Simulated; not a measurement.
Reactions of `[SiH3][SiH2][SnH3]`.

Gas-phase electronic energies from the program, PBE0-D4/def2-TZVP geometries. CBS: MP2 limit from def2 TZ/QZ plus the TZ coupled-cluster correction, frozen cores. This one scheme is used for every species. Functionals use def2-TZVPP. B3LYP here is the variant with VWN-RPA as its local correlation; programs differ in this. Elements past krypton have def2 core potentials. For Sn outer-core shells are correlated without core-valence functions, which leaves a few kJ/mol of doubt a bond. One conformer a species, not always the lowest.

```csv
reaction,CCSD(T)/CBS(def2) (kJ/mol)
`[SiH3][SiH2][SnH3]` + `Cl[SiH]1[CH2][AlH]1` → `[SiH3][SiH2][SiH]1[CH2][AlH]1` + `[Cl][SnH3]`,?
`[SiH3][SiH2][SnH3]` + `C=C(N)S` → `C=C(N)S[SiH3]` + `[SiH3][SnH3]`,-52
`[SiH3][SiH2][SnH3]` + `[NH2][AlH][CH]=S` → `S=C[SiH2][SnH3]` + `[NH2][AlH][SiH3]`,14
`[SiH3][SiH2][SnH3]` + `[OH][Al]([OH])[Cl]` → `[OH][Al]([Cl])[O][SiH3]` + `[SiH3][SnH3]`,-97
`[SiH3][SiH2][SnH3]` + H₂O → `[OH][SnH3]` + `[SiH3][SiH3]`,24
`[SiH3][SiH2][SnH3]` + H–F → `[F][SnH3]` + `[SiH3][SiH3]`,?
`[SiH3][SiH2][SnH3]` + `[SiH3][BH][AlH][SiH3]` → `[SiH3]B[SiH2][SiH3]` + `[SiH3][AlH][SnH3]`,-22
`[SiH3][SiH2][SnH3]` + `C[Si](F)(F)F` → `C[Si](F)(F)[SnH3]` + `F[SiH2][SiH3]`,70
`[SiH3][SiH2][SnH3]` + `B[CH2][AlH][OH]` → `[BH2][SnH2][SiH2][SiH3]` + `[CH3][AlH][OH]`,45
`[SiH3][SiH2][SnH3]` + `CC=S` → `[SiH3][SiH2]CC=S` + `[SnH4]`,?
```

Problem. Fill in the missing values. (Best estimate.)

Solution. Computed: `[SiH3][SiH2][SnH3]` + `Cl[SiH]1[CH2][AlH]1` → `[SiH3][SiH2][SiH]1[CH2][AlH]1` + `[Cl][SnH3]`: +18.9 kJ/mol; `[SiH3][SiH2][SnH3]` + H–F → `[F][SnH3]` + `[SiH3][SiH3]`: -13.8 kJ/mol; `[SiH3][SiH2][SnH3]` + `CC=S` → `[SiH3][SiH2]CC=S` + `[SnH4]`: +36.9 kJ/mol.

Largest T1 diagnostic: 0.016, for `CC=S`.

Wall-clock times of runs on species here (2 to 14 atoms): PBE0-D4/def2-TZVPP single point (29 runs), 0.15 to 6.5 s each; PBE0-D4/def2-TZVP vibrational analysis (23 runs), 0.8 s to 3.2 min each. They ran on 2 to 4 threads of various AMD EPYC, Arm Neoverse and Intel Xeon processors (where recorded). Some hosts were shared with other jobs. The program was a development build.
